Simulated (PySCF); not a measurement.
Precursor series Zn CH3-N(CH3)2. Isolated molecules, 0 K electronic values unless said otherwise. One relaxed conformer stands for each flexible species; it need not be the lowest.

These are B3LYP-D3(BJ)/def2-TZVP // BP86-D3(BJ)/def2-SVP in PySCF values and carry that method's errors. B3LYP has the VWN-RPA correlation part, as in Gaussian. 

```
species                                              coordination number  HOMO–LUMO gap (eV)  mean distance from the central atom to its bonded neighbours (Å)  LUMO (eV)
---------------------------------------------------  -------------------  ------------------  ----------------------------------------------------------------  ---------
0 of 2 CH3 replaced by N(CH3)2 ([Zn(CH3)2])                            2                   ?                                                             1.948          ?
1 of 2 CH3 replaced by N(CH3)2 ([Zn(CH3)(N(CH3)2)])                    2                5.08                                                             1.879      -0.29
2 of 2 CH3 replaced by N(CH3)2 ([Zn(N(CH3)2)2])                        2                5.00                                                             1.814          ?
```

Task: Some entries are withheld; supply them.

Result: 
- 0 of 2 CH3 replaced by N(CH3)2 ([Zn(CH3)2]), HOMO–LUMO gap (eV): 6.84
- 0 of 2 CH3 replaced by N(CH3)2 ([Zn(CH3)2]), LUMO (eV): -0.10
- 2 of 2 CH3 replaced by N(CH3)2 ([Zn(N(CH3)2)2]), LUMO (eV): -0.55
